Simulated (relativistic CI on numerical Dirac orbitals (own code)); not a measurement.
## Inner-shell lines of Rn75+

Calculated at this level of theory: Dirac-Coulomb-Breit CI, separate exchange-only KLI orbitals for each configuration, model QED, unscaled Slater integrals (own radial code, finite nucleus).

Configuration list (outside the closed core 1s2 2p6): 2s2.3s, 2s.3s.3p, 2s.3s.4p, 2s2.3p, 2s.3p.4p, 2s.3p2. Levels of other configurations are missing.

The table holds the strongest lines. The upper levels have an inner-shell vacancy. Auger decay, open to those above the ionisation limit, is not computed, and radiative decays to configurations outside the model are missing too. Absolute energies can be off by a few tenths of a per cent, so close lines can change order. LS names give the leading component, which can be well under half, for lower levels too. Brackets number the levels in order of energy.

```csv
λ (Å),Upper,Lower,A (s⁻¹),gA (s⁻¹)
0.836772,2s.3s.3p 4P°_1/2 [4],2s2.3s 2S_1/2 [1],2.99e+14,5.99e+14
0.8358,2s.3p2 4P_3/2 [12],2s2.3p 2P°_3/2 [3],4.18e+14,1.67e+15
0.835793,2s.3s.3p 4P°_3/2 [5],2s2.3s 2S_1/2 [1],7.73e+14,3.09e+15
0.835364,2s.3p2 2P_1/2 [13],2s2.3p 2P°_3/2 [3],8.29e+14,1.66e+15
0.835211,2s.3p2 4P_1/2 [7],2s2.3p 2P°_1/2 [2],1.24e+15,2.48e+15
0.835154,2s.3p2 2D_5/2 [14],2s2.3p 2P°_3/2 [3],8.14e+14,4.88e+15
0.83474,2s.3p2 2D_3/2 [15],2s2.3p 2P°_3/2 [3],4.19e+14,1.68e+15
0.833444,2s.3s.3p 2P°_1/2 [6],2s2.3s 2S_1/2 [1],5.84e+14,1.17e+15
0.794121,2s.3p2 2P_1/2 [13],2s2.3p 2P°_1/2 [2],9.59e+14,1.92e+15
0.793991,2s.3s.3p 2P°_3/2 [9],2s2.3s 2S_1/2 [1],9.21e+14,3.69e+15
0.793784,2s.3p2 4P_5/2 [16],2s2.3p 2P°_3/2 [3],2.48e+14,1.49e+15
0.793556,2s.3p2 2D_3/2 [15],2s2.3p 2P°_1/2 [2],9.24e+14,3.69e+15
0.793295,2s.3p2 2P_3/2 [17],2s2.3p 2P°_3/2 [3],1.41e+15,5.65e+15
0.79247,2s.3s.3p 2P°_1/2 [10],2s2.3s 2S_1/2 [1],8.58e+14,1.72e+15
0.79223,2s.3p2 2S_1/2 [18],2s2.3p 2P°_3/2 [3],7.18e+14,1.44e+15
0.637276,2s.3p.4p 4D_1/2 [22],2s2.3p 2P°_1/2 [2],8.01e+13,1.60e+14
0.637267,2s.3p.4p 4D_3/2 [23],2s2.3p 2P°_1/2 [2],3.05e+14,1.22e+15
0.636723,2s.3s.4p 4P°_1/2 [19],2s2.3s 2S_1/2 [1],8.51e+13,1.70e+14
0.636682,2s.3s.4p 4P°_3/2 [20],2s2.3s 2S_1/2 [1],3.26e+14,1.30e+15
0.636603,2s.3p.4p 4P_3/2 [33],2s2.3p 2P°_3/2 [3],1.37e+14,5.47e+14
0.636552,2s.3p.4p 2D_5/2 [34],2s2.3p 2P°_3/2 [3],3.14e+14,1.89e+15
0.636498,2s.3p.4p 4P_1/2 [24],2s2.3p 2P°_1/2 [2],2.49e+14,4.97e+14
0.636351,2s.3p.4p 2P_1/2 [35],2s2.3p 2P°_3/2 [3],3.14e+14,6.27e+14
0.636297,2s.3p.4p 2D_3/2 [36],2s2.3p 2P°_3/2 [3],1.93e+14,7.71e+14
0.63523,2s.3s.4p 2P°_1/2 [21],2s2.3s 2S_1/2 [1],2.52e+14,5.03e+14
0.626682,2s.3p.4p 2P_1/2 [31],2s2.3p 2P°_1/2 [2],4.32e+14,8.63e+14
0.626642,2s.3p.4p 2D_3/2 [32],2s2.3p 2P°_1/2 [2],4.28e+14,1.71e+15
0.626555,2s.3p.4p 2P_3/2 [38],2s2.3p 2P°_3/2 [3],1.47e+14,5.87e+14
0.626428,2s.3p.4p 2P_1/2 [39],2s2.3p 2P°_3/2 [3],3.12e+14,6.24e+14
0.626411,2s.3s.4p 2P°_3/2 [26],2s2.3s 2S_1/2 [1],2.90e+14,1.16e+15
0.626361,2s.3p.4p 2D_5/2 [40],2s2.3p 2P°_3/2 [3],4.17e+14,2.50e+15
0.626324,2s.3s.4p 2P°_1/2 [27],2s2.3s 2S_1/2 [1],4.35e+14,8.69e+14
0.625935,2s.3p.4p 2P_3/2 [42],2s2.3p 2P°_3/2 [3],2.81e+14,1.12e+15
0.625552,2s.3p.4p 2S_1/2 [43],2s2.3p 2P°_3/2 [3],1.29e+14,2.58e+14
0.625051,2s.3s.4p 2P°_3/2 [28],2s2.3s 2S_1/2 [1],1.54e+14,6.16e+14
```

Run time: the calculation behind this took 0.17 s of wall time on one thread (processor not recorded).
